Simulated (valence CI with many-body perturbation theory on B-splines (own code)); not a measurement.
# No XCVIII in brief

Method: relativistic CI+MBPT: three valence electrons over a frozen Dirac-Fock core [He], a basis of 11 s, 11 p, 10 d, 8 f, 5 g, 2 h functions for each j, with the one-electron correlation potential Σ1 (screened to all orders), the two-electron term Σ2, the three-electron term Σ3, Breit, model QED; selected single and double excitations, second order for the rest, scaled by the run's own slope (own B-spline code, finite nucleus).

No measured spectrum was set against this ion. As an estimate, large intervals hold to a few tenths of a per cent, small ones and those within an open d or f shell to about a per cent.

Levels are named by their leading jj configuration (3d3/2^4 stands for four electrons in 3d with j = 3/2), which in mixed levels can hold well under half, so a name can repeat and another be missing.

Rates and lifetimes use the calculated energies. Strong lines usually hold to 10 to 20 %, long lifetimes can be off by a factor of two.

Q: What is the ground level?

A: (2s^2 2p1/2) J=1/2, composition 100 % 2s²2p ²P°, g = 0.556.

Q: Among levels below 299160 × 10³ cm⁻¹, which E1 lines absorb most strongly from the ground level?

A: to (2s^2 3d3/2) J=3/2 at 0.04776 nm, f = 0.443; to (2s 2p1/2 2p3/2) J=3/2 at 0.1678 nm, f = 0.326; to (2s 2p1/2 3p1/2) J=3/2 at 0.05130 nm, f = 0.185.

Q: Where does the other parity begin?

A: At (2s 2p1/2^2) J=1/2, 3917.8 × 10³ cm⁻¹.

Q: What is the ionisation energy?

A: 41189 eV; NIST lists 41200 ± 400 eV (theoretical).

Q: How well does LS coupling describe the low levels?

A: Among the lowest 20 levels the leading LS term, summed over configurations, holds 76 % on average. For single configurations the figures are 75 % in LS and 100 % in jj coupling. Terms mix most in the J = 1/2 level at 3917.8 × 10³ cm⁻¹, where the leading one holds 46 %.

Time and hardware: the calculation behind this took 98 s of wall time on one thread of Arm Neoverse V1. The host was shared, so the time is rough.
